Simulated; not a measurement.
The gradient vanishes at this geometry of [TeH3]+ (point group D3h).

```xyz
4

Te     0.0000     0.0000     0.0000
H     -0.8072     0.0000     1.3983
H     -0.8072     0.0000    -1.3983
H      1.6145     0.0000     0.0000
```
Charge +1, spin multiplicity 1.

Problem. Is this stationary point a minimum or a saddle point for frozen-core MP2/def2-TZVP with def2 ECPs, restricted? Give the evidence from the Hessian.

Solution. First-order saddle, 1098i cm⁻¹. Vibrational wavenumbers (cm⁻¹): 1098i, 770, 770, 2280, 2347, 2347. The lowest imaginary mode moves mainly H2, H3, H4. Stepping along it and relaxing lowers the energy by 184.2 kJ/mol: the bonds are kept, in a shape that is pyramidal, angles summing to 274° (that point against this one: sorted bond angles differing by up to 29°), and the point group is then C3v (minimum).
